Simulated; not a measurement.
Nd III, configuration [Xe] 4f4. All-electron calculation, scalar-relativistic Kohn-Sham, PBE, spin-polarised, spherical densities, finite nucleus; open shells are filled with parallel spins first (spin-orbit coupling, left out, can overturn this in heavy ions); Fermi nuclear charge, rms radius 4.9123 fm. Program: a radial shooting solver on a logarithmic mesh with Libxc functionals.

Unscreened Slater integrals over Kohn-Sham orbitals (eV). They are taken over the spin-up orbitals.

integral,value
"F0(4f,4f)",24.038
"F2(4f,4f)",10.981
"F4(4f,4f)",6.8050
"F6(4f,4f)",4.8721
"F0(4f,5p)",16.741
"F2(4f,5p)",6.2441
"G2(4f,5p)",3.7594
"G4(4f,5p)",2.8008
"F0(4f,5s)",18.696
"G3(4f,5s)",4.1261
"F0(4f,4d)",28.257
"F2(4f,4d)",13.077
"F4(4f,4d)",8.2482
"G1(4f,4d)",15.374
"G3(4f,4d)",9.5403
"G5(4f,4d)",6.7145
"F0(5p,5p)",14.377
"F2(5p,5p)",7.7515
"F0(5p,5s)",15.384
"G1(5p,5s)",10.283
"F0(5p,4d)",18.009
"F2(5p,4d)",5.0376
"G1(5p,4d)",1.4156
"G3(5p,4d)",1.3731
"F0(5s,5s)",16.703
"F0(5s,4d)",20.456
"G2(5s,4d)",2.2135
"F0(4d,4d)",34.646
"F2(4d,4d)",17.623
"F4(4d,4d)",11.780

Derived for the open shells (J is the average intra-shell exchange parameter used in DFT+U). 4f: F4/F2 = 0.620, F6/F2 = 0.444, J = (286 F2 + 195 F4 + 250 F6)/6435 = 0.8835 eV.

The calculation behind this took 0.26 s on one thread (processor not recorded).
